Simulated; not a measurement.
Reaction (redistribution): `C[N](C)[Ga]([NH2])[SH]` + `C[N](C)[Ga]([NH2])[OH]` → `C[N](C)[Ga]([OH])[SH]` + `C[N](C)[Ga]([NH2])[NH2]`

Program: an electronic-structure code. Geometries: PBE0-D4/def2-TZVP. ΔE: electronic, gas phase. CCSD(T)/CBS is the MP2 limit (def2-TZVPP, def2-QZVPP) plus CCSD(T) − MP2 in def2-TZVPP, frozen cores. DFT in def2-TZVPP. B3LYP here is the variant with VWN-RPA as its local correlation; programs differ in this. For Ga outer-core shells are correlated without core-valence functions, which leaves a few kJ/mol of doubt a bond. Scalar relativity is left out up to krypton. Each species was taken in one conformer, which may not be the lowest.

```
             level  ΔE (kJ/mol)  difference from CCSD(T)/CBS
            PBE-D4          2.9                          0.1
         r2SCAN-D4          2.9                          0.1
           PBE0-D4          3.1                          0.3
          B3LYP-D4          3.0                          0.2
           ωB97X-V          2.9                          0.1
           ωB97M-V          3.0                          0.2
            B2PLYP          3.0                          0.2
               PBE          2.8                          0.0
            r2SCAN          2.9                          0.1
              PBE0          3.0                          0.2
             B3LYP          2.8                          0.0
     HF/def2-TZVPP          3.3                          0.5
    MP2/def2-TZVPP          3.4                          0.6
SCS-MP2/def2-TZVPP          3.4                          0.6
   CCSD/def2-TZVPP          3.2                          0.4
CCSD(T)/def2-TZVPP          3.2                          0.4
     HF/def2-QZVPP          3.3                          0.5
    MP2/def2-QZVPP          3.2                          0.4
SCS-MP2/def2-QZVPP          3.1                          0.3
      HF/CBS(def2)          3.3                          0.5
     MP2/CBS(def2)          3.0                          0.2
    CCSD/CBS(def2)          2.8                          0.0
       CCSD(T)/CBS          2.8                            0
```

Largest T1 diagnostic among the species: 0.013.

CCSD(T)/CBS has its own doubt, a few kJ/mol and more with outer-core shells, so smaller differences from it don't rank the levels.

Wall times of runs on species here (14 to 16 atoms): PBE-D4/def2-TZVPP single point (4 runs), 1.9 to 17 s each; B3LYP-D4/def2-TZVPP single point (4 runs), 2 to 20 s each; wB97X-V/def2-TZVPP single point (4 runs), 2.4 to 16 s each; MP2/def2-QZVPP single point (4 runs), 6 to 92 s each; B97M-V/def2-TZVPP single point, 17 s; PBE0-D4/def2-TZVP vibrational analysis, 4.1 min. They ran on one NVIDIA H100 GPU, with 2 threads of AMD EPYC 7R13 (where recorded). Some hosts and some GPUs were shared, and the program was a development build.
